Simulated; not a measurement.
The numbers below are computed, except where a source is named.
Species: W. Configuration: [Xe] 4f14 5d4 6s1.75 6d0.25 (fractional occupations, a model configuration).

Code: a radial shooting solver on a logarithmic mesh with Libxc functionals. Model: Dirac Kohn-Sham, exchange-only LDA, spin-unpolarised, spherical densities, finite nucleus; open shells fill j = l - 1/2 first; Fermi nuclear charge, rms radius 5.3658 fm.

Energy parts (eV):
part                   energy
total              -439362.21
kinetic             494820.19
electron-nucleus  -1097768.08
Hartree             171960.68
exchange             -8375.01

Orbitals (lengths in bohr, moments of r in powers of bohr; r(max) is where P^2 peaks):
orbital,occ.,eigenvalue (eV),<r^2>,r(max),small-component weight
1s1/2,2,-69311.61,0.0004638,0.01147,7.78e-02
2s1/2,2,-11956.06,0.007072,0.06593,1.76e-02
2p1/2,2,-11439.80,0.005046,0.04897,1.77e-02
2p3/2,4,-10088.67,0.006246,0.05581,1.60e-02
3s1/2,2,-2752.360,0.04622,0.1857,5.80e-03
3p1/2,2,-2521.235,0.04238,0.1738,5.75e-03
3p3/2,4,-2229.178,0.04898,0.1879,5.25e-03
3d3/2,4,-1837.470,0.03795,0.1470,5.14e-03
3d5/2,6,-1773.898,0.03976,0.1509,5.00e-03
4s1/2,2,-566.5929,0.2287,0.4213,1.92e-03
4p1/2,2,-470.6600,0.2357,0.4208,1.83e-03
4p3/2,4,-402.7395,0.2714,0.4506,1.63e-03
4d3/2,4,-244.6024,0.2959,0.4471,1.44e-03
4d5/2,6,-232.0877,0.3094,0.4566,1.39e-03
5s1/2,2,-78.7308,1.285,0.9632,4.28e-04
5p1/2,2,-50.2551,1.578,1.033,3.51e-04
5p3/2,4,-40.3911,1.880,1.119,2.98e-04
4f5/2,6,-34.0687,0.4585,0.4255,9.81e-04
4f7/2,8,-31.8312,0.4744,0.4305,9.59e-04
6s1/2,1.75,-6.1219,11.47,2.654,4.84e-05
5d3/2,4,-5.1660,5.087,1.480,1.25e-04
5d5/2,0,-4.4518,5.638,1.533,1.14e-04
6p1/2,0,-2.0869,22.50,3.462,2.40e-05
6p3/2,0,-1.5824,28.63,3.869,1.89e-05
7s1/2,0,-0.4107,241.5,10.61,2.30e-06
6d3/2,0.25,-0.1198,1019,28.05,1.87e-07
6d5/2,0,-0.1196,1021,28.07,1.89e-07

The highest occupied level is 6d3/2 at -0.120 eV. The configuration is held as typed, so some empty levels lie below it. The density falls to 0.001 e/bohr^3 at r = 4.71 bohr.

Cost: the run behind this took 0.2 s of wall time on one thread (processor not recorded).
